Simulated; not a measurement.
One start relaxed at several levels (unnamed code in def2-TZVP with def2 ECPs; PBE unrestricted, r2SCAN unrestricted, B3LYP (VWN5) unrestricted, PBE0 unrestricted): SbCl3, multiplicity 1.

```xyz
4

Sb    -0.0505    -0.0200     0.9399
Cl    -1.7714    -0.9323    -0.3349
Cl     0.0778     1.9886    -0.2947
Cl     1.7441    -1.0363    -0.3103
```
Charge 0, spin multiplicity 1.

Bonds are judged by distance (1.2 times the sum of covalent radii, 1.32 for bridging hydrogen, 1.5 where pieces are held stiffly; atoms across a flat four-ring of two O, N, S or halogen bridges, and doubly bridged s-block atoms, are not joined).

| level | first stationary point | lowering from it (kcal/mol) | final structure | point group | Cl–Sb bonds (Å) | lowest mode (cm⁻¹) | rough cost (core-s, shared machine) |
|---|---|---|---|---|---|---|---|
| PBE | minimum | 0.0 | same bonds, pyramidal, angles summing to 295° | C3v | 2.365 | 111 | 50 |
| r2SCAN | minimum | 0.0 | same bonds, pyramidal, angles summing to 293° | C3v | 2.343 | 119 | 100 |
| B3LYP (VWN5) | minimum | 0.0 | same bonds, pyramidal, angles summing to 295° | C3v | 2.363 | 115 | 100 |
| PBE0 | minimum | 0.0 | same bonds, pyramidal, angles summing to 293° | C3v | … | … | 100 |

Q: Estimate the withheld PBE0 entries.

A: 
- PBE0, Cl–Sb bonds (Å): 2.335
- PBE0, lowest mode (cm⁻¹): 120

No other multiplicity that converged ends lower. At the end point <S²> = 0.00. Spin–orbit coupling is left out, which matters for heavy atoms.
